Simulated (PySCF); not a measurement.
A survey of ¹⁹F NMR shifts

How the numbers were obtained: structure optimised with GFN2-xTB, GIAO PBE0/pcSseg-1 shieldings, in PySCF 2.14.0 with density-fitted response routines (no solvent, fast rotation and ring inversion assumed for equivalent nuclei, a single conformation, relativity neglected).

Shieldings were converted by a linear fit to measured shifts: ¹⁹F: δ = 146.13 − 0.903σ +14.6 on sp3 carbon (rms 6.0 ppm, 223 shifts, 7.0 ppm with the 5 outliers that the fit left out vs CFCl3, solution or neat liquid). A few per cent of atoms miss by over 2 rms, more outside the fitted compound classes.

Q: Give the ¹⁹F shifts of `FC(F)C[C@H]1C[SiH2]1`, `CCC[C@H](F)[SiH2]CCl`, `F[C@@H]1C[SiH2][C@@H](F)C1`, `COc1ccc(F)c(F)c1`, `FC(F)[C@@H]1CC[SiH2]1`, `C[C@@H](F)[C@@H](CF)[SiH2]O[SiH3]`.

A: 
```tsv
compound	environment	δ (ppm)
[F:1][CH:2]([F:3])[CH2:4][C@H:5]1[CH2:6][SiH2:7]1	F3: fluorine of a CF2 group	-113.6
[F:1][CH:2]([F:3])[CH2:4][C@H:5]1[CH2:6][SiH2:7]1	F1: fluorine of a CF2 group	-118.9
CCC[C@H](F)[SiH2]CCl	fluorine on an sp3 carbon	-221.1
[F:1][C@@H:2]1[CH2:3][SiH2:4][C@@H:5]([F:6])[CH2:7]1	F1: fluorine on an sp3 carbon	-175.3
[F:1][C@@H:2]1[CH2:3][SiH2:4][C@@H:5]([F:6])[CH2:7]1	F6: fluorine on an sp3 carbon	-207.0
[CH3:1][O:2][c:3]1[cH:4][cH:5][c:6]([F:7])[c:8]([F:9])[cH:10]1	F9: aryl fluorine	-136.8
[CH3:1][O:2][c:3]1[cH:4][cH:5][c:6]([F:7])[c:8]([F:9])[cH:10]1	F7: aryl fluorine	-150.8
[F:1][CH:2]([F:3])[C@@H:4]1[CH2:5][CH2:6][SiH2:7]1	F3: fluorine of a CF2 group	-108.7
[F:1][CH:2]([F:3])[C@@H:4]1[CH2:5][CH2:6][SiH2:7]1	F1: fluorine of a CF2 group	-110.0
[CH3:1][C@@H:2]([F:3])[C@@H:4]([CH2:5][F:6])[SiH2:7][O:8][SiH3:9]	F3: fluorine on an sp3 carbon	-180.7
[CH3:1][C@@H:2]([F:3])[C@@H:4]([CH2:5][F:6])[SiH2:7][O:8][SiH3:9]	F6: fluorine on an sp3 carbon	-218.7
```

Timing: 6 timed runs behind this (PBE0/pcSseg-1 NMR shielding; inputs of 15 to 21 atoms) took 21 s to 1.7 min of wall time each (median 50 s), on one thread of various Arm Neoverse and Intel Xeon processors (where recorded). Some hosts were shared with other jobs.
